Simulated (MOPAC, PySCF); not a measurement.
C5H6BN, SMILES `Bc1ncccc1`, neutral singlet in the gas phase. 

Cartesian coordinates (Å):
SMILES: n1c(B)cccc1
```xyz
13

B      2.4413     0.1354     0.0120
C      0.8885     0.1394     0.0073
C      0.1564    -1.0657    -0.0327
C     -1.2398    -1.0361    -0.0365
C     -1.8695     0.2057     0.0004
C     -1.0733     1.3628     0.0393
N      0.2528     1.3415     0.0429
H      3.0505     1.1717     0.0449
H      3.0318    -0.9179    -0.0176
H      0.6931    -2.0167    -0.0607
H     -1.8225    -1.9602    -0.0675
H     -2.9590     0.2897    -0.0007
H     -1.5502     2.3504     0.0688
```
Charge 0, spin multiplicity 1.

All levels are single points at this geometry (B3LYP-D3(BJ)/def2-SVP); Pople sets use spherical d functions. Orbital energies aren't observables, and empty levels follow the basis.

PBE/6-31G* in PySCF gives dipole (D) = 3.16.

Question: Estimate the dipole (D) from each of these levels: M06-2X/def2-TZVP in PySCF; B3LYP/3-21G in PySCF; M06-2X/6-31G* in PySCF; SVWN5/6-31G* in PySCF; HF/6-31G* in PySCF; AM1 in MOPAC; PM3 in MOPAC; PM7 in MOPAC.

Answer: 
```json
[
 {"level": "M06-2X/def2-TZVP in PySCF", "dipole (D)": "2.95"},
 {"level": "B3LYP/3-21G in PySCF", "dipole (D)": "3.20"},
 {"level": "M06-2X/6-31G* in PySCF", "dipole (D)": "2.92"},
 {"level": "SVWN5/6-31G* in PySCF", "dipole (D)": "3.24"},
 {"level": "HF/6-31G* in PySCF", "dipole (D)": "2.99"},
 {"level": "AM1 in MOPAC", "dipole (D)": "2.23"},
 {"level": "PM3 in MOPAC", "dipole (D)": "2.90"},
 {"level": "PM7 in MOPAC", "dipole (D)": "2.50"}
]
```
